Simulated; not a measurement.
Ideal-gas functions of C2H4ClFSi (`C=C[SiH](F)Cl`) at 600 K and 1 bar, from a frequency run at PBE0-D4/def2-TZVP.

Molar mass 110.59 g/mol, point group C1 (symmetry number 1), electronic degeneracy 1, moments of inertia 112.12, 238.61, 320.595 u Å². Harmonic wavenumbers (cm⁻¹, unscaled): 73, 173, 205, 240, 356, 526, 574, 735, 815, 824, 913, 1017, 1021, 1042, 1290, 1444, 1671, 2264, 3134, 3160, 3218.

Use S(trans) = R[1.5 ln M + 2.5 ln T − 1.1517]; rotational temperatures θ = 24.2544 K / I; S(rot) = R[ln(√π/σ · √(T³/θAθBθC)) + 1.5]; for each mode x = 1.438777 ν̃/T, S = R[x/(eˣ − 1) − ln(1 − e⁻ˣ)] and H = RT x/(eˣ − 1); 1 cm⁻¹ = 0.0119627 kJ/mol; R = 8.31446 J/(mol·K).

Task: By hand: the entropy, in J/(mol·K).

Result: Translation 182.1. Rotation: θ = 0.2163, 0.1016, 0.0757 K, giving 123.6. Vibration, mode by mode: 22.81, 15.69, 14.30, 13.02, 9.88, 6.91, 6.28, 4.60, 3.95, 3.88, 3.28, 2.70, 2.68, 2.57, 1.61, 1.20, 0.77, 0.24, 0.04, 0.04, 0.03, in all 116.5. Electronic 0.0. Sum 422.2 J/(mol·K).

Task: By hand: H − E and G − E in kJ/mol, counted from the electronic energy.

Result: Zero-point energy ½ × 24695 × 0.0119627 = 147.7; thermal vibration 35.8; translation, rotation and pV give 4 RT = 20.0. H − E = 203.5 kJ/mol, and G − E = 203.5 − 600 × 422.2/1000 = -49.8 kJ/mol.

Vibration gives 28 % of the entropy, 22.8 J/(mol·K) of it from the mode under 150 cm⁻¹: soft modes count most, and the harmonic formula is weakest for them. The sum counts one conformer and one mirror image; others add a mixing term.

Wall times of runs on this molecule (9 atoms): PBE0-D4/def2-TZVP relaxation, 28 s; PBE0-D4/def2-TZVP vibrational analysis, 91 s. They ran on 4 threads of AMD EPYC 7B13. The hosts were shared, so the times are rough. The program was a development build.
